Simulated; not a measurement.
Reactions of CH₄AlF, SMILES `F[CH2][AlH2]`.

Program: an electronic-structure code. Geometries: PBE0-D4/def2-TZVP. ΔE: electronic, gas phase. CBS: MP2 limit from def2 TZ/QZ plus the TZ coupled-cluster correction, frozen cores. This one scheme is used for every species, atoms too. Double bonds are as drawn, so ΔE can hold a change between cis and trans. Open shells (•) are unrestricted, without spin–orbit coupling. Spin–orbit coupling would lower the free atoms: a little for Al, C, F. One conformer a species, not always the lowest.

```json
{"reaction": "`F[CH2][AlH2]` + `[OH][AlH2]` → `[AlH2][O][AlH2]` + `CF`", "CCSD/CBS(def2) (kJ/mol)": "-192", "HF/CBS(def2) (kJ/mol)": "-209"}
{"reaction": "`F[CH2][AlH2]` + `N[SiH](O)F` → `N[SiH](F)OCF` + `[AlH3]`", "CCSD/CBS(def2) (kJ/mol)": "30", "HF/CBS(def2) (kJ/mol)": "11"}
{"reaction": "`F[CH2][AlH2]` → Al• + C• + F• + 4 H•", "CCSD/CBS(def2) (kJ/mol)": "2140", "HF/CBS(def2) (kJ/mol)": "1597"}
{"reaction": "`F[CH2][AlH2]` + `[SiH3]CC1C[SiH2]1` → `[AlH2][CH]1C[SiH2]1` + `FCC[SiH3]`", "CCSD/CBS(def2) (kJ/mol)": "-66", "HF/CBS(def2) (kJ/mol)": "-67"}
{"reaction": "`F[CH2][AlH2]` + `C/C(N)=C\\[SiH3]` → `C/[C]([AlH2])=C\\[SiH3]` + `NCF`", "CCSD/CBS(def2) (kJ/mol)": "-23", "HF/CBS(def2) (kJ/mol)": "-23"}
{"reaction": "`F[CH2][AlH2]` + `N=CS` → `[AlH2]/[N]=C\\S` + `CF`", "CCSD/CBS(def2) (kJ/mol)": "-118", "HF/CBS(def2) (kJ/mol)": "-126"}
```

(1) Give the CCSD(T)/CBS values in the same order. (Best estimate.)

Largest T1 diagnostic: 0.018, for Al•.

Answers

(1) The program gave: -190, 30, 2165, -67, -24, -118 kJ/mol.

Wall-clock times of runs on species here (4 to 15 atoms): PBE0-D4/def2-TZVP relaxation (15 runs), 1.1 s to 2.2 min each; PBE0-D4/def2-TZVP vibrational analysis (12 runs), 6 s to 6 min each. They ran on 2 to 4 threads of various AMD EPYC and Arm Neoverse processors (where recorded). Some hosts were shared, and the program was a development build.
